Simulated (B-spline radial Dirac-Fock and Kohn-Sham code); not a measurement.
**Binding energies of Db³⁺ at several levels of theory**

System: the Db³⁺ ion in the configuration [Rn] 5f14 6d2 (predicted ground configuration).

The density-functional columns are spherical, spin-unpolarised Dirac-Kohn-Sham results without Breit or QED terms: −ε is minus the orbital energy of the initial state and ΔSCF the difference of two total energies. The reference in the last column comes from Dirac-Fock energy differences between relaxed states, corrected for Breit and QED terms. All numbers are from an atomic code on a B-spline grid, in eV; a selection of levels is shown. The Kohn-Sham columns are given as differences from the reference. For the 1s level of heavy atoms much of the gap between ΔSCF and the reference is the Breit and QED part, -1185.9 eV here; for other levels the error of the functional can be larger.

```
level  PBE −ε − DF  PBE ΔSCF − DF  LDA −ε − DF  LDA ΔSCF − DF  Dirac-Fock
    K       +342.6        +1322.8       +228.9        +1204.5    160759.8
   L1       -157.3          +33.8       -177.8          +13.7     31920.1
   L2        -59.3         +199.0        -70.4         +187.9     30901.5
   L3       -155.0          +23.5       -158.2          +20.6     23425.8
   M1       -126.6          -69.7       -132.1          -75.0      8491.1
   M2        -96.5          -33.5        -99.1          -36.0      8022.4
   M3       -106.2          -56.2       -106.8          -56.6      6228.8
   M4        -80.5          -19.0        -80.2          -18.7      5515.4
   M5        -85.5          -27.9        -85.1          -27.5      5188.5
   N1        -78.3          -53.9        -80.5          -56.1      2390.6
   N2        -66.1          -41.3        -67.1          -42.3      2169.4
   N3        -64.9          -43.7        -65.6          -44.3      1668.1
   N4        -49.3          -27.4        -49.3          -27.4      1324.9
   N5        -49.0          -28.0        -48.9          -27.9      1238.7
   N6        -27.5           -4.7        -26.9           -4.1       785.7
   N7        -28.1           -5.7        -27.5           -5.1       761.7
   O1        -34.1          -21.5        -33.7          -21.1       608.3
   O2        -28.1          -15.7        -27.4          -15.1       512.8
   O3        -30.3          -19.0        -30.4          -19.2       379.9
   O4        -20.4           -9.7        -20.3           -9.6       239.5
   O5        -20.4           -9.9        -20.4           -9.9       219.8
   O6         -6.7           +2.5         -6.4           +2.7       58.69
   O7         -6.8           +2.3         -6.6           +2.5       55.45
   P1        -11.9           -3.8        -11.5           -3.3       122.1
   P2         -7.7            0.0         -7.2           +0.5       89.41
   P3         -6.5           +0.4         -6.1           +0.8       65.17
 P4,5         -4.2           +1.1         -3.8           +1.5       31.46
```

Values without a named source are computed, but for edge energies of neutral atoms, which are taken from tables.
